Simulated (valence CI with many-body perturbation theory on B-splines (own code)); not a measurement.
The numbers below are computed, except where a source is named.
# Es LXXXIV: magnetic and hyperfine properties of the levels

Level of theory: configuration interaction combined with many-body perturbation theory (CI+MBPT): six valence electrons over a frozen Dirac-Fock core [Ne], radial functions for each j: 9 s, 9 p, 8 d, 6 f, 3 g, 1 h, with the one-electron correlation potential Σ1 (screened to all orders), the two-electron term Σ2, the three-electron term Σ3, Breit, model QED; selected single and double excitations, second order for the rest, scaled by the run's own slope (own B-spline code, finite nucleus).

No measured spectrum was set against this ion. As an estimate, large intervals hold to a few tenths of a per cent, small ones and those within an open d or f shell to about a per cent. Among the levels kept, up to 1400 cm⁻¹ of a level comes from second order outside the variational space, and about a tenth of that is noise between levels of different J, which matters for small intervals.

A/g_I is the dipole constant over the nuclear g factor μ/I (μ in nuclear magnetons, uniformly magnetised nucleus), B/Q the quadrupole constant per barn. Both hold the static response of the core; the bare values leave it out. Large factors of s and p1/2 electrons are usually good to 5 to 10 %; those of open d and f shells near neutrality can be off by tens of per cent, and small factors of p3/2, d and f electrons come from cancelling terms and can be off by a factor of two or in sign, in half-filled shells by more. B is blank for J = 1/2, where it vanishes, and for nearly pure S terms. Energies count from the lowest level. Levels with J = 0 are left out.

Levels are named by their leading jj configuration (3d3/2^4 stands for four electrons in 3d with j = 3/2), which in mixed levels can hold well under half, so a name can repeat and another be missing. Letters in brackets count levels of one name in rising energy.

| Level | E (Ry) | g | A/g_I (MHz) | A/g_I bare | B/Q (MHz/b) | B/Q bare |
| --- | --- | --- | --- | --- | --- | --- |
| (3s^2 3p1/2^2 3p3/2^2) J=2 | 0.00 | 1.312 | 588000 | 584000 | 39300 | 38900 |
| (3s^2 3p1/2^2 3p3/2 3d3/2) J=2 | 25.28 | 1.035 | 454000 | 457000 | -6720 | -6400 |
| (3s^2 3p1/2^2 3p3/2 3d3/2) J=3 | 26.23 | 1.052 | 452000 | 456000 | 1490000 | 1480000 |
| (3s^2 3p1/2^2 3p3/2 3d3/2) J=1 | 26.27 | 1.060 | 446000 | 451000 | -599000 | -596000 |
| (3s^2 3p1/2^2 3p3/2 3d5/2) J=4 | 48.21 | 1.229 | 294000 | 296000 | 1490000 | 1480000 |
| (3s^2 3p1/2^2 3p3/2 3d5/2) J=2 | 49.20 | 1.201 | 160000 | 166000 | -844000 | -834000 |
| (3s^2 3p1/2^2 3p3/2 3d5/2) J=3 | 51.01 | 1.206 | 258000 | 261000 | -142000 | -137000 |
| (3s^2 3p1/2^2 3d3/2^2) J=2 | 51.68 | 0.760 | 319000 | 331000 | 3760 | 3970 |
| (3s^2 3p1/2^2 3p3/2 3d5/2) J=1 | 52.30 | 1.061 | -233000 | -218000 | 189000 | 189000 |
| (3s^2 3p1/2^2 3d3/2 3d5/2) J=3 | 75.24 | 1.059 | 177000 | 185000 | 59900 | 60200 |
| (3s^2 3p1/2^2 3d3/2 3d5/2) J=2 | 76.40 | 1.149 | 136000 | 144000 | -112000 | -115000 |
| (3s^2 3p1/2^2 3d3/2 3d5/2) J=4 | 76.78 | 1.033 | 194000 | 203000 | 427000 | 434000 |
| (3s^2 3p1/2^2 3d3/2 3d5/2) J=1 | 77.05 | 1.485 | -29300 | -26600 | 82100 | 83400 |
| (3s^2 3p1/2^2 3d5/2^2) J=4 | 99.68 | 1.171 | 121000 | 127000 | 181000 | 184000 |
| (3s^2 3p1/2^2 3d5/2^2) J=2 | 100.76 | 1.184 | 120000 | 127000 | -121000 | -123000 |
| (3s^2 3p1/2 3p3/2^3) J=1 | 109.96 | 1.479 | -1840000 | -1810000 | -644000 | -638000 |
| (3s^2 3p1/2 3p3/2^3) J=2 | 110.87 | 1.135 | 3040000 | 2990000 | -1330000 | -1320000 |
| (3s 3p1/2^2 3p3/2^3) J=2 | 131.85 | 1.429 | 6370000 | 6270000 | -1160000 | -1150000 |
| (3s^2 3p1/2 3p3/2^2 3d3/2) J=1 [a] | 133.16 | 1.155 | -3020000 | -2960000 | -393000 | -391000 |
| (3s^2 3p1/2 3p3/2^2 3d3/2) J=2 [a] | 134.10 | 1.030 | 1410000 | 1400000 | -625000 | -620000 |
| (3s^2 3p1/2 3p3/2^2 3d3/2) J=3 [a] | 134.86 | 1.041 | 1420000 | 1410000 | 75000 | 76900 |
| (3s^2 3p1/2 3p3/2^2 3d3/2) J=1 [b] | 134.90 | 1.060 | 1220000 | 1210000 | -318000 | -316000 |
| (3s^2 3p1/2 3p3/2^2 3d3/2) J=4 | 135.50 | 1.025 | 1710000 | 1690000 | 237000 | 242000 |
| (3s^2 3p1/2 3p3/2^2 3d3/2) J=2 [b] | 137.16 | 0.775 | 2690000 | 2660000 | 778000 | 777000 |
| (3s^2 3p1/2 3p3/2^2 3d3/2) J=3 [b] | 138.71 | 1.143 | -46300 | -36100 | 117000 | 118000 |
| (3s^2 3p1/2 3p3/2^2 3d3/2) J=2 [c] | 139.85 | 1.240 | 1460000 | 1450000 | -187000 | -188000 |
| (3s^2 3p1/2 3p3/2^2 3d3/2) J=1 [c] | 140.61 | 1.264 | -343000 | -329000 | 752000 | 746000 |
| (3s^2 3p1/2 3p3/2^2 3d3/2) J=1 [d] | 142.13 | 1.040 | -2500000 | -2440000 | -588000 | -580000 |
| (3s 3p1/2^2 3p3/2^2 3d3/2) J=2 [a] | 155.56 | 1.372 | 5190000 | 5110000 | -386000 | -387000 |
| (3s 3p1/2^2 3p3/2^2 3d3/2) J=1 [a] | 155.95 | 1.675 | 4670000 | 4600000 | -263000 | -260000 |
| (3s 3p1/2^2 3p3/2^2 3d3/2) J=3 [a] | 156.60 | 1.269 | 4170000 | 4110000 | 13400 | 10600 |
| (3s^2 3p1/2 3p3/2^2 3d5/2) J=4 [a] | 156.61 | 1.288 | -609000 | -593000 | 334000 | 335000 |
| (3s^2 3p1/2 3p3/2^2 3d5/2) J=3 [a] | 156.65 | 1.303 | -936000 | -915000 | 143000 | 144000 |
| (3s 3p1/2^2 3p3/2^2 3d3/2) J=4 | 157.04 | 1.187 | 3710000 | 3650000 | 367000 | 370000 |
| (3s^2 3p1/2 3p3/2^2 3d5/2) J=4 [b] | 157.88 | 1.161 | 1510000 | 1490000 | 73800 | 75300 |

The run behind this took 12 min of wall time on one thread of Intel Xeon at 2.3 GHz. The host was shared with other jobs.
